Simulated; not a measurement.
Two isomers of C4H7B: A = `BC=C1CC1`, B = `C=CBC=C`.

Isolated molecules relaxed with PBE0-D4/def2-TZVP; ΔE leaves out vibrations. CCSD(T)/CBS is the MP2 limit (def2-TZVPP, def2-QZVPP) plus CCSD(T) − MP2 in def2-TZVPP, frozen cores. DFT in def2-TZVPP. One conformer a species, not always the lowest.

**Question.** Which isomer does CCSD(T)/CBS put lower? Give the gap. (Estimate.)

**Answer.** Computed: B, by 25.7 kcal/mol.

**Question.** Give E(B) − E(A) in kcal/mol with CCSD/def2-TZVPP, MP2/def2-TZVPP, ωB97M-V, B2PLYP, PBE-D4, CCSD(T)/def2-TZVPP, r2SCAN-D4. (Estimate.)

**Answer.** The calculation gave: CCSD/def2-TZVPP -25.3, MP2/def2-TZVPP -22.7, ωB97M-V -22.8, B2PLYP -25.3, PBE-D4 -20.4, CCSD(T)/def2-TZVPP -25.5, r2SCAN-D4 -21.3. None reverses the order clearly.

Largest T1 diagnostic: 0.011.

From PBE to PBE0 (25 % exact exchange), in def2-TZVPP and without D4, E(B) − E(A) moves by +0.8 kcal/mol. In def2-TZVPP, CCSD(T) changes the Hartree–Fock value by +2.6 kcal/mol (the triples alone add −0.2 kcal/mol) and MP2 changes it by +5.4 kcal/mol.

Wall times of runs on species here (12 atoms): PBE-D4/def2-TZVPP single point (2 runs), 1.8 to 2.4 s each; CCSD(T)/def2-TZVPP single point (2 runs), 90 s to 2.2 min each. They ran on 4 threads of Arm Neoverse V1 or Arm Neoverse V2. The hosts were shared, so the times are rough. The program was a development build.
